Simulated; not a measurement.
One composition, many first guesses: Al(OH)2, drawn as [OH][Al][OH]. Multiplicity 2 throughout.

Atoms are numbered as in this geometry, which each start damages in one way:

```xyz
5

Al     0.0191    -0.4872    -0.0738
O      1.2096     0.1466    -1.0399
H      1.8392     0.6193    -1.5719
O     -1.1835    -0.2282     1.0356
H     -1.8845    -0.0505     1.6500
```
Charge 0, spin multiplicity 2.

Method: PBE/def2-TZVP, unrestricted.

```tsv
	start	first stationary point	final structure	point group	ΔE (kcal/mol)
A	all coordinates scaled by 0.88	minimum	same bonds; against C: another conformation, H–O–Al–O torsions 0/180° against 180°	Cs	0.5
B	every atom displaced at random, sigma 0.30 A	minimum	same bonds	C2v	0.0
C	bond O2-H3 stretched by 0.5 A	minimum	same bonds	C2v	0.0
D	every atom displaced at random, sigma 0.40 A	minimum	same bonds; against C: another conformation, H–O–Al–O torsions 0/180° against 180°	Cs	0.5
E	every atom displaced at random, sigma 0.20 A	minimum	same bonds; against C: another conformation, H–O–Al–O torsions 0/180° against 180°	Cs	0.5
F	every atom displaced at random, sigma 0.10 A	minimum	same bonds; against C: another conformation, H–O–Al–O torsions 0/180° against 180°	Cs	0.5
G	bond Al1-O4 stretched by 0.5 A	minimum	same bonds; against C: another conformation, H–O–Al–O torsions 0/180° against 180°	Cs	0.5
```

ΔE is the electronic energy of the final structure above the lowest one found. Bonds are judged by distance (1.2 times the sum of covalent radii, 1.32 for bridging hydrogen, 1.5 where pieces are held stiffly; atoms across a flat four-ring of two O, N, S or halogen bridges, and doubly bridged s-block atoms, are not joined). A few starts can't show that the lowest structure is among them.
